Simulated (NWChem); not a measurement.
AlH4OCl; SMILES of its parts O.[AlH2][Cl]

```xyz
7

Al     0.8383    -0.5079    -0.0063
H      1.5746    -0.8608    -1.3631
H      1.3565    -0.9988     1.4174
Cl    -0.2315     1.3775    -0.0027
O     -0.9035    -1.5125    -0.0677
H     -1.5695    -0.8031    -0.0957
H     -1.0957    -2.0516     0.7121
```
Atoms are numbered in this order, from 1.

All runs: NWChem. Pople sets run with spherical d functions. Structure relaxed at the PBE0/def2-SVP level. Ions are spin-unrestricted doublets at the neutral geometry; other ion states weren't tried.

For level M06-2X/6-31G*:

```yaml
vertical ionisation energy, ΔSCF (eV): 10.35
"−ε(HOMO) (eV)": 8.98
```

Task: Estimate the same quantities for level B3LYP/6-31G*.

Result: 
| Item | Result |
|---|---|
| vertical ionisation energy, ΔSCF (eV) | 10.04 |
| −ε(HOMO) (eV) | 7.57 |
